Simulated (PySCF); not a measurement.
## Computed structure and properties of At(CH3)2Cl

System: At(CH3)2Cl (singlet); start: displaced along the imaginary mode (C1). Method: PySCF 2.14.0, RKS BP86, At def2-SVP with ECP60, C def2-SVP, H def2-SVP, Cl def2-SVP; non-relativistic Hamiltonian with scalar-relativistic core potentials where named; density fitting; no spin-orbit coupling.

Input of the relaxation:

```python
mol = gto.M(atom='''
At     0.04592     0.15338    -0.02641
C      2.36421     0.56857    -0.29608
H      2.50694     0.94552    -1.32398
H      2.65226     1.29927     0.47986
H      2.84270    -0.41842    -0.14153
C     -0.37851     2.49950    -0.34626
H     -0.04774     2.76932    -1.36637
H     -1.47781     2.60015    -0.23286
H      0.16604     3.05264     0.44040
Cl    -1.14861    -2.26923     0.44079''',
    basis={'At': 'def2-SVP', 'C': 'def2-SVP', 'H': 'def2-SVP', 'Cl': 'def2-SVP'},
    ecp={'At': 'def2-SVP'},
    charge=0, spin=0)
mf = dft.RKS(mol, xc='B88,P86')
mf.grids.atom_grid = (50, 194)
mf = mf.density_fit()  # fitting sets: At def2-universal-JKFIT, C def2-universal-JKFIT, H def2-universal-JKFIT, Cl def2-universal-JKFIT
mf.conv_tol = 1e-08; mf.max_cycle = 55
mf.kernel(dm0)  # dm0: converged density of the start geometry
# quasi-Newton relaxation in Cartesian coordinates to a largest gradient under 0.00045 Eh/bohr, steps kept in the point group
```

Run from Python with OMP_NUM_THREADS=2; the lines above give its settings. Where DIIS fails, smearing, a level shift and second-order steps follow.
It took 53 s on 2 threads of Arm Neoverse V2, on a shared host, from the converged density of the start.

Course of the relaxation:

| step | energy above end (eV) | largest force component within the symmetry (eV/Å) |
| --- | --- | --- |
| 0 | 0.2786 | 0.132 |
| 1 | 0.2769 | 0.066 |
| 2 | 0.2741 | 0.136 |
| 3 | 0.2656 | 0.378 |
| 4 | 0.2622 | 0.672 |
| 5 | 0.2406 | 0.551 |
| 6 | 0.1960 | 0.446 |
| 7 | 0.1240 | 0.536 |
| 10 | 0.0106 | 0.361 |
| 11 | 0.0033 | 0.219 |
| 12 | 0.0001 | 0.069 |
| 13 | 0.0003 | 0.045 |
| 14 | 0.0000 | 0.018 |
| 15 | 0.0000 | 0.006 |
(The steps between are left out.)

Relaxed geometry (Cs):

```xyz
10

At   -0.2555    0.3225   -0.0168
C     2.0159    0.3903   -0.2387
H     2.2350    0.7540   -1.2577
H     2.4035    1.0553    0.5525
H     2.2513   -0.6787   -0.0834
C    -0.3008    2.6774   -0.3840
H     0.1018    2.8892   -1.3919
H    -1.3658    2.9728   -0.3188
H     0.2913    3.1759    0.4059
Cl    0.1488   -2.3579    0.3604
```

| contact | Å |
| --- | --- |
| At1–C2 (CH3) | 2.283 |
| At1–C6 (CH3) | 2.384 |
| At1–Cl10 (Cl) | 2.737 |

On the finer grid (75, 302):

```
HOMO                                                          : -5.23 eV
LUMO                                                          : -2.92 eV
Dipole about the centre of mass                               : 5.64 D
Set of Mulliken populations of At1 outside the core potential : s 3.99, p 10.32, d 10.20
D3(BJ) dispersion energy (not in the energies)                : -0.424 eV
```

```
atom  Mulliken (e)  Löwdin (e)  spin (e)
 At1          0.49        0.63      0.00
  C2         -0.23       -0.14      0.00
  H3          0.11        0.04      0.00
  H4          0.11        0.04      0.00
  H5          0.11        0.04      0.00
  C6         -0.37       -0.27      0.00
  H7          0.08        0.03      0.00
  H8          0.08        0.03      0.00
  H9          0.08        0.03      0.00
Cl10         -0.47       -0.43      0.00
```

On the grid (50, 194), as all that follows. Harmonic modes: a minimum; lowest 95 cm⁻¹ (negative: unstable), highest 3153 cm⁻¹, zero-point energy 1.925 eV.

Taking off one CH3 (charge -1, singlet; the rest: singlet) in vacuum, both parts rigid, costs 12.82 eV; the small basis without counterpoise inflates it. Most of it is the attraction of opposite charges; other ways to part are cheaper, and one spin state was tried for the rest.

Rigid scan of CH3 along the line from its metal:

(distance to C2 (Å), energy (eV)): (1.98, 0.780), (2.08, 0.294), (2.18, 0.062), (2.28, 0.000), (2.38, 0.050), (2.48, 0.170), (2.68, 0.514), (2.98, 1.074), (3.38, 1.683), (3.88, 2.175)

Taking off one Cl (charge -1, singlet; the rest: singlet) in vacuum, both parts rigid, costs 6.47 eV; the small basis without counterpoise inflates it. Most of it is the attraction of opposite charges; other ways to part are cheaper, and one spin state was tried for the rest.

Rigid scan of Cl along the line from its metal:

```tsv
distance to Cl10 (Å)	energy (eV)
2.44	0.453
2.54	0.179
2.64	0.042
2.74	0.000
2.84	0.026
2.94	0.096
3.14	0.319
3.44	0.729
3.84	1.255
```

One start shape was tried, so this needn't be the lowest isomer.
